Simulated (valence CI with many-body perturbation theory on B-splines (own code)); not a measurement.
# Which ion has this spectrum?

A relativistic CI+MBPT calculation for an atom or ion with 5 electrons gives these levels (eV):

```csv
J,Parity,E,g
1/2,odd,0,0.57
1/2,even,447,1.94
3/2,odd,5319,1.27
3/2,even,5635,1.58
5/2,even,5677,1.26
3/2,even,5793,0.95
1/2,even,5794,1.28
3/2,odd,6247,1.27
5/2,even,10974,1.39
1/2,even,11136,1.89
3/2,even,11137,1.14
3/2,odd,11489,1.41
5/2,odd,11508,1.13
1/2,odd,11598,0.57
```

The energies are calculated, and their last digits are not significant.

(1) Which is it?
A. Pu89+
B. Bk92+
C. Cm91+
D. Am90+

## Answers

(1) B. Bk92+, ground level (2s^2 2p1/2) J=1/2.

Run time: the calculation behind this took 1.9 min of wall time on one thread of Arm Neoverse V2. The host was shared, so the time is rough.
